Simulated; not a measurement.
Reactions of C₂H₇BSi (`BC=C[SiH3]`).

Computed with an electronic-structure code on PBE0-D4/def2-TZVP structures; ΔE is electronic, products minus reactants. CCSD(T)/CBS is the MP2 limit (def2-TZVPP, def2-QZVPP) plus CCSD(T) − MP2 in def2-TZVPP, frozen cores. This one scheme is used for every species. Double bonds are as drawn, so ΔE can hold a change between cis and trans. DFT in def2-TZVPP. B3LYP here is the variant with VWN-RPA as its local correlation; programs differ in this. For Br, Ge outer-core shells are correlated without core-valence functions, which leaves a few kJ/mol of doubt a bond. Scalar relativity is left out up to krypton. One conformer a species, not always the lowest. Close contacts that the SMILES don't draw, and that count in the energies: Br···B 2.50 Å in `B[SiH](Cl)Br`; H···Al 1.82 Å in `[AlH2][SiH2][O][AlH][SiH3]`.

```csv
reaction,CCSD(T)/CBS(def2) (eV)
`B/C=C/[SiH3]` + NH₃ → `N/C=C/[SiH3]` + BH₃,0.63
`B/C=C/[SiH3]` + `Cl[SiH2]Br` → `B[SiH](Cl)Br` + `C=C[SiH3]`,0.43
`B/C=C/[SiH3]` + `CC` → `B/C=C/CC` + SiH₄,?
`B/C=C/[SiH3]` + `CC(=O)O` → `CC(=O)O[SiH3]` + `BC=C`,-0.88
`B/C=C/[SiH3]` + `B[SiH2]F` → `BB[SiH2]F` + `C=C[SiH3]`,0.06
`B/C=C/[SiH3]` + `[AlH2][O][SiH2][AlH2]` → `[AlH2][SiH2][O][AlH][SiH3]` + `BC=C`,-0.67
`B/C=C/[SiH3]` + `CC(=N)O` → `C/C(O)=N\[SiH3]` + `BC=C`,?
`B/C=C/[SiH3]` + `BN` → `BNB` + `C=C[SiH3]`,-0.85
`B/C=C/[SiH3]` + H₂ → `C=C[SiH3]` + BH₃,0.08
`B/C=C/[SiH3]` + `[NH2][GeH2][OH]` → `[OH][GeH2][NH][SiH3]` + `BC=C`,?
```

Fill in the missing values. (Best estimate.)

The calculation gave: `B/C=C/[SiH3]` + `CC` → `B/C=C/CC` + SiH₄: +0.17 eV; `B/C=C/[SiH3]` + `CC(=N)O` → `C/C(O)=N\[SiH3]` + `BC=C`: -0.50 eV; `B/C=C/[SiH3]` + `[NH2][GeH2][OH]` → `[OH][GeH2][NH][SiH3]` + `BC=C`: -0.70 eV.

Largest T1 diagnostic: 0.015, for `[AlH2][SiH2][O][AlH][SiH3]`.

Wall times of runs on species here (2 to 14 atoms): PBE0-D4/def2-TZVPP single point (24 runs), 0.05 to 7 s each; PBE0-D4/def2-TZVP relaxation (24 runs), 0.15 s to 2.1 min each; MP2/def2-QZVPP single point (18 runs), 5.5 to 42 s each; PBE0-D4/def2-TZVP vibrational analysis (21 runs), 0.15 s to 5 min each. They ran on 2 to 4 threads of various AMD EPYC, Arm Neoverse and Intel Xeon processors (where recorded). Some hosts were shared, and the program was a development build.
